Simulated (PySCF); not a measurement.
A survey of ¹⁵N NMR shifts

Single conformer, non-relativistic, no solvent model, fast rotation and ring inversion assumed for equivalent nuclei. PBE0/pcSseg-1 with gauge-including orbitals; coordinates at the GFN2-xTB level; PySCF 2.14.

Shieldings were converted by a linear fit to measured shifts: ¹⁵N: δ = -148.07 − 0.921σ (rms 6.3 ppm, 71 shifts vs CH3NO2, solution or neat liquid). Occasional misses reach two or three times the rms, and more in compound classes unlike the fitted ones.

Q: Give the ¹⁵N shifts of `C=NC1=CCO[SiH2]C(=O)C1`, `C#C[Si@@H]1CCC=C(C#N)C1`, `N#CC[C@H]1C[SiH2]CC(=O)O1`, `C=C(C#CC)/C=C/[SiH2]C#N`.

A: 
```tsv
compound	environment	δ (ppm)
C=NC1=CCO[SiH2]C(=O)C1	imine nitrogen	-14.2
C#C[Si@@H]1CCC=C(C#N)C1	nitrile nitrogen	-108.7
N#CC[C@H]1C[SiH2]CC(=O)O1	nitrile nitrogen	-113.3
C=C(C#CC)/C=C/[SiH2]C#N	nitrile nitrogen	-56.5
```

Q: Match the shifts -15.8, -66.4, -121.9, -187.5, -238.7, -331.6 ppm to `CC#C[SiH2]c1cccnc1`, `C=NC1=CCOC(=O)[SiH2]C1`, `N#CC1(/C=C/[SiH3])C=CC=C1`, `C#Cc1ccc(N[SiH3])cc1`, `O=C(CO[SiH3])n1cccc1`, `C#C[SiH2]n1ccc(C=C)c1`.

A: -15.8: C=NC1=CCOC(=O)[SiH2]C1 (imine nitrogen); -66.4: CC#C[SiH2]c1cccnc1 (pyridine-type ring nitrogen); -121.9: N#CC1(/C=C/[SiH3])C=CC=C1 (nitrile nitrogen); -187.5: O=C(CO[SiH3])n1cccc1 (pyrrole-type ring nitrogen); -238.7: C#C[SiH2]n1ccc(C=C)c1 (pyrrole-type ring nitrogen); -331.6: C#Cc1ccc(N[SiH3])cc1 (aniline-type nitrogen).

Time and hardware: 10 timed runs behind this (PBE0/pcSseg-1 NMR shielding; inputs of 19 atoms) took 36 s to 1.8 min of wall time each (median 84 s), on one thread of various Arm Neoverse and Intel Xeon processors. The hosts were shared, so the times are rough.
